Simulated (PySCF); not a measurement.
Relaxation of doublet HNoO

All numbers come from PySCF, UPBE, basis No Stuttgart RSC 1997 with ECP60, O def2-SVP, H def2-SVP (scalar-relativistic core potentials, no spin–orbit coupling, density fitting). A (50,194) grid was used.

A hand-made bent start, of Cs symmetry, held to at least that symmetry:

```xyz
3
charge 0 multiplicity 2, angstrom
No    0.0985    0.0000   -0.0777
O    -1.7092    0.0000    1.1881
H     1.8023    0.0000    1.1153
```

What does it relax to?

It ends at Cs with No–H 2.021 Å, No–O 1.910 Å; H–No–O 139.8° (after a last refinement on a finer grid). A frequency run shows a minimum.

How much energy is released, and in how many steps?

50.5 kJ/mol in 9 steps.

Open d and f shells are described by one determinant, and the ground state may have another occupation or spin. The pruned grid is coarse for the open f shell: energies are uncertain by about 2 kJ/mol and soft modes are noisy. No spin–orbit coupling is included, which matters more the heavier the element.

Timing: of two timed runs behind this (inputs of 3 atoms), the shorter took 82 s of wall time and the longer 2.2 min, on 4 threads (processor not recorded).
